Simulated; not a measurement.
Os I, 76 electrons, occupied as [Xe] 4f14 5d5.5 6s2 7s0.5 (fractional occupations, a model configuration). All-electron calculation, Dirac Kohn-Sham, revPBE, spin-unpolarised, spherical densities, finite nucleus; open shells fill j = l - 1/2 first; Fermi nuclear charge, rms radius 5.4126 fm. Program: a radial shooting solver on a logarithmic mesh with Libxc functionals.

Unscreened Slater integrals over Kohn-Sham orbitals (hartree). Large and small components are both included. Empty in this configuration: 6p1/2.

integral             value
F0(7s1/2,7s1/2)   0.092979
F0(7s1/2,6s1/2)    0.11750
G0(7s1/2,6s1/2)  0.0036651
F0(7s1/2,5d5/2)    0.12006
G2(7s1/2,5d5/2)  0.0036695
F0(7s1/2,5d3/2)    0.12022
G2(7s1/2,5d3/2)  0.0035120
F0(7s1/2,6p1/2)    0.11505
G1(7s1/2,6p1/2)   0.011087
F0(6s1/2,6s1/2)    0.31704
F0(6s1/2,5d5/2)    0.37060
G2(6s1/2,5d5/2)    0.10245
F0(6s1/2,5d3/2)    0.37388
G2(6s1/2,5d3/2)   0.095250
F0(6s1/2,6p1/2)    0.26811
G1(6s1/2,6p1/2)    0.16636
F0(5d5/2,5d5/2)    0.50789
F2(5d5/2,5d5/2)    0.25752
F4(5d5/2,5d5/2)    0.16818
F0(5d5/2,5d3/2)    0.51783
F2(5d5/2,5d3/2)    0.26276
G2(5d5/2,5d3/2)    0.26245
G4(5d5/2,5d3/2)    0.17160
F0(5d5/2,6p1/2)    0.29530
G3(5d5/2,6p1/2)   0.044812
F0(5d3/2,5d3/2)    0.52837
F2(5d3/2,5d3/2)    0.26881
F0(5d3/2,6p1/2)    0.29693
G1(5d3/2,6p1/2)   0.055999
F0(6p1/2,6p1/2)    0.23712

Time and hardware: the run behind this took 0.35 s of wall time on one thread (processor not recorded).
